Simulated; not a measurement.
Reaction (ligand exchange at the Si–S bond): `C[SiH2]S[SiH](Cl)Cl` + `CCS` → `CCS[SiH2]C` + `S[SiH](Cl)Cl`

Calculated with an electronic-structure code (gas phase, PBE0-D4/def2-TZVP geometries, no zero-point term in ΔE). CCSD(T)/CBS is the MP2 limit (def2-TZVPP, def2-QZVPP) plus CCSD(T) − MP2 in def2-TZVPP, frozen cores. DFT in def2-TZVPP. One conformer a species, not always the lowest.

`C[SiH2]S[SiH](Cl)Cl`:

Cartesian coordinates in Å:
```
C 0.528 1.259 1.032
Si 0.219 -0.555 1.303
S 0.628 -1.761 -0.445
Si -0.510 -0.806 -1.931
Cl -2.340 -0.206 -1.237
Cl 0.424 0.854 -2.682
H 1.536 1.430 0.652
H -0.185 1.684 0.324
H 0.420 1.787 1.984
H 1.164 -1.128 2.294
H -1.172 -0.809 1.750
H -0.710 -1.750 -3.044
```

`CCS`:

```xyz
9

C     0.810   -0.163   -0.495
C    -0.660    0.022   -0.186
S    -0.986    0.986    1.315
H     1.315    0.800   -0.581
H     0.939   -0.709   -1.434
H     1.308   -0.733    0.294
H    -1.155    0.590   -0.977
H    -1.178   -0.936   -0.113
H    -0.394    0.143    2.177
```

`CCS[SiH2]C`:

Cartesian coordinates in Å:
```
C 2.415 0.227 0.340
C 1.342 1.291 0.248
S -0.249 0.810 1.003
Si -1.019 -0.509 -0.483
C -2.782 -0.904 -0.023
H 2.132 -0.673 -0.210
H 3.354 0.598 -0.081
H 2.592 -0.058 1.378
H 1.640 2.191 0.790
H 1.158 1.587 -0.787
H -0.931 0.167 -1.809
H -0.219 -1.763 -0.579
H -2.826 -1.385 0.957
H -3.386 0.004 0.012
H -3.221 -1.584 -0.756
```

`S[SiH](Cl)Cl`:

Z-matrix (Å, degrees):
```
Si
Cl 1 2.036
Cl 1 2.042 2 110.0
S 1 2.113 2 105.8 3 121.1
H 1 1.474 2 109.1 3 -116.8
H 4 1.346 1 92.9 2 -178.6
```

```tsv
species	r2SCAN energy (Eh)
`C[SiH2]S[SiH](Cl)Cl`	-1939.38521
`CCS`	-477.97678
`CCS[SiH2]C`	-807.99440
`S[SiH](Cl)Cl`	-1609.36322
```

**Question.** Work out ΔE.

**Answer.** ΔE = (-807.99440) + (-1609.36322) − (-1939.38521) − (-477.97678) = 0.00437 Eh = +11.5 kJ/mol. CCSD(T)/CBS gives +13.7 kJ/mol.

Largest T1 diagnostic among the species: 0.010.

In def2-TZVPP, CCSD(T) changes the Hartree–Fock value by +5.2 kJ/mol (the triples alone add +1.1 kJ/mol) and MP2 changes it by +7.4 kJ/mol. The D4 term adds +8.1 kJ/mol with B3LYP and +4.8 kJ/mol with PBE0; it sums over pairs of atoms, weighted by their polarisabilities, and B3LYP, whose exchange is more repulsive, gets the larger term.

B3LYP here is the variant with VWN-RPA as its local correlation; programs differ in this.

Wall-clock times of runs on species here (6 to 15 atoms): PBE0-D4/def2-TZVPP single point (4 runs), 1.6 to 2.9 s each on 2 to 4 threads, plus one NVIDIA H100 GPU for 2 of the runs; MP2/def2-QZVPP single point (4 runs), 3.6 to 12 s each on 2 to 4 threads, plus one NVIDIA H100 GPU for 2 of the runs; PBE0-D4/def2-TZVP relaxation (4 runs), 11 to 27 s each on 2 to 4 threads, plus one NVIDIA H100 GPU for 2 of the runs; PBE0-D4/def2-TZVP vibrational analysis (2 runs), 50 to 68 s each on 2 to 4 threads. They ran on AMD EPYC 7R13 or Intel Xeon Platinum 8259CL (where recorded). Some hosts and some GPUs were shared, so the times are rough. The program was a development build.
